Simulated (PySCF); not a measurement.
Isomers of CH4N2Si. All species are isolated molecules in the gas phase. One relaxed conformer stands for each flexible species; it need not be the lowest. Strings in code marks are SMILES.

The brightest of the four lowest singlets (TDA) from two functionals at the same geometries (B3LYP-D3(BJ)/def2-TZVP), both in PySCF: PBE-D3(BJ)/def2-TZVP and B3LYP-D3(BJ)/def2-TZVP. B3LYP has the VWN-RPA correlation part, as in Gaussian. Excitations are Tamm–Dancoff values on a coarser integration grid. The basis has no diffuse functions, so Rydberg states are missing or too high. The brightest singlet need not be the same state in both functionals: for `N=C=[SiH]N` and `N#CN[SiH3]` it is the fourth singlet in PBE but the third in B3LYP, so these differences may not be the shift of one state.

```
species                                      PBE-D3(BJ)/def2-TZVP (eV)  B3LYP-D3(BJ)/def2-TZVP (eV)
-------------------------------------------  -------------------------  ---------------------------
`N=C=[SiH]N`                                                      4.85                         4.86
`[H]/N=C\[SiH]=N\[H]` (N–C–Si–N torsion 0°)                       4.50                         4.84
`N#CN[SiH3]`                                                      6.81                         7.31
```

Over these rows, drawn at random from the members with no instability flagged (it was tested for open shells, ions and some series alone), PBE minus B3LYP-D3(BJ): mean -0.28 eV, from -0.50 eV to 0.00 eV.
